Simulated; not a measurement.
`[CH3][Zn][F]` + dimethylamine → `[CH3][Zn][N](C)C` + H–F at 298.15 K and 1 bar (ligand exchange at a Zn–F bond).

Program: an electronic-structure code. Geometries: PBE0-D4/def2-TZVP. ΔE: electronic, gas phase. CCSD(T)/CBS is the MP2 limit (def2-TZVPP, def2-QZVPP) plus CCSD(T) − MP2 in def2-TZVPP, frozen cores. This one scheme is used for every species. Scalar relativity is left out up to krypton. Each species was taken in one conformer, which may not be the lowest.

```tsv
species	CCSD(T)/CBS energy (Eh)	H − E (kJ/mol)	S (J/(mol·K))
`[CH3][Zn][F]`	-1918.06698	113.1	278.8
`CNC`	-135.00321	256.9	271.4
`[CH3][Zn][N](C)C`	-1952.64462	330.7	390.8
H–F	-100.39570	33.5	173.6
```

H − E and S are ideal-gas, rigid-rotor, harmonic terms from PBE0-D4/def2-TZVP, for one conformer and one mirror image of each species. 1 Eh = 2625.50 kJ/mol, R = 8.31446 J/(mol·K).

Q: By hand: ΔE, ΔH, ΔS and ΔG.

A: ΔE = (-1952.64462) + (-100.39570) − (-1918.06698) − (-135.00321) = 0.02987 Eh = 78.4 kJ/mol. Δ(H − E) = 330.7 + 33.5 − 113.1 − 256.9 = -5.8, so ΔH = 72.6 kJ/mol. ΔS = 390.8 + 173.6 − 278.8 − 271.4 = 14.2 J/(mol·K). ΔG = 72.6 − 298.15 × (14.2)/1000 = 68.4 kJ/mol.

Q: By hand: the equilibrium constant, and the temperature at which ΔG would vanish if ΔH and ΔS stayed fixed.

A: log₁₀ K = −ΔG/(RT ln 10) = -12.0. ΔG = 0 at ΔH/ΔS = 5113 K, far beyond where these terms or the molecules hold.

The number of gas molecules stays the same, so ΔS is small and ΔH decides. A doubt of 5 kJ/mol in ΔE shifts log₁₀ K by 0.9 here. Other conformers and mirror images would add mixing entropy, several J/(mol·K) or more a flexible species. Modes under 60 cm⁻¹, often nearly free rotors, make the harmonic entropy too high. These are equilibria of isolated gas molecules and say nothing of rates. Largest T1 diagnostic: 0.016 (customary marks: 0.02 for closed shells, 0.045 for open ones).

Wall times of runs on species here (2 to 14 atoms): CCSD(T)/def2-QZVPP single point, 0.75 s on 2 threads; PBE0-D4/def2-TZVP relaxation (4 runs), 0.76 to 75 s each on 2 to 4 threads, plus one NVIDIA H100 GPU for one of the runs; MP2/def2-QZVPP single point, 12 s on 2 threads; PBE0-D4/def2-TZVP vibrational analysis (4 runs), 1.2 s to 2.3 min each on 2 to 4 threads, plus one NVIDIA H100 GPU for one of the runs. The processor was Intel Xeon 6975P-C (where recorded). Some hosts and some GPUs were shared, and the program was a development build.
